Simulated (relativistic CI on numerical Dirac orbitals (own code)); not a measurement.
## Sensitivity of the levels of Ds⁸⁺ to α and to the nuclear radius

Computed by Dirac-Coulomb-Breit CI, KLI orbitals optimised for each configuration, derivatives by finite differences, unscaled Slater integrals, QED left out (own radial code, finite nucleus).

CI space (outside the closed core [Xe] 4f14 5d10 5f14 6s2): 6p⁶6d², 6p⁶6d7s, 6p⁶7s², 6p⁶6d6f, 6p⁶6d7p, 6p⁶7s7p, 6p⁵6d³, 6p⁶6f². Levels of other configurations are missing.

With x = (α/α₀)² − 1 an excitation energy changes as ω = ω₀ + qx; K = 2q/ω₀ is the relative enhancement. Terms are leading LS components, so labels can repeat. The field-shift factor is F = δν/δ⟨r²⟩ for the transition from the lowest level.

Lowest level 6p⁶6d² ³F2.

```
       Level  ω₀ (cm⁻¹)  q (cm⁻¹)  F (GHz/fm²)
  6p⁶6d² ³P0      20242      2292         5.39
  6p⁶6d² ³F3      26751     23630         30.1
  6p⁶6d² ³P2      36332     20250         51.8
  6p⁶6d² ³F4      39259     26090         35.8
  6p⁶6d² ³P1      40144     23470         32.4
  6p⁶6d² ¹G4      63065     44270         64.9
  6p⁶6d² ³P2      67138     40060          110
  6p⁶6d² ¹S0      91463     36600          119
 6p⁶6d7s ³D1     112120   -215900         1600
 6p⁶6d7s ³D2     116810   -208500         1560
 6p⁶6d7s ³D3     142130   -193000         1640
 6p⁶6d7s ¹D2     154055   -176500         1520
6p⁶6d7p ³F°2     208366   -180700          422
6p⁶6d7p ³D°1     215668   -172100          419
  6p⁶7s² ¹S0     238140   -423300         3150
6p⁶6d7p ³P°2     243097   -150200          449
6p⁶6d7p ³F°3     245203   -147200          444
6p⁶6d7p ³D°2     291708    -30200          157
6p⁶6d7p ³P°1     295996    -49890          239
6p⁶6d7p ³F°3     297479    -29650          158
6p⁶6d7p ³P°0     298972    -75820          346
6p⁶7s7p ³P°0     318245   -348200         1830
6p⁶6d7p ³F°4     325176     -6119          194
```

At this charge configurations can still be misplaced by up to about 7 % of their energy. Terms inside the open d or f shell come out 10 to 20 % too wide with unscaled integrals. Levels and lines within the n = 5 or 6 shells can be off by up to 10 % or somewhat more, and those that change n by about 2 %, since core polarisation is missing.

Which transition from the lowest level has the largest |K|?

6p⁶6d7s ³D1 at 112120 cm⁻¹, K = -3.85.
